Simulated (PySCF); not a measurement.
Radial density of Md⁶¹⁺ (mendelevium, charge +61)

r2SCAN, [Kr] 4d4, high-spin 5D determinant. Computed with PySCF 2.14 in an even-tempered Gaussian basis (18 s from 9.8 bohr⁻², ratio 2.5; 14 p from 13 bohr⁻², ratio 2.5; 8 d from 13 bohr⁻², ratio 2.5; 4 f from 54 bohr⁻², ratio 2.7; 3 g from 81 bohr⁻², ratio 2.7), with the spin-free X2C one-electron Hamiltonian (Gaussian nucleus).

```
r (bohr)  4πr²ρ (e/bohr)  4πr²(ρα − ρβ)
  0.0109           140.1         0.0110
  0.0183           138.8         0.1370
  0.0308           197.7         1.1415
  0.0517           169.6         5.3399
  0.0870           175.0         7.8236
   0.146           122.0         0.0468
   0.246           69.92        19.2439
   0.414           14.32         4.8732
   0.697         0.04283         0.0211
```

Densities and radii are taken from the X2C orbitals without a picture-change correction, which distorts them close to the nucleus.

Spin-orbit coupling is strong in this species (close to jj coupling), so the high-spin LS determinant is a model state, not a physical level.
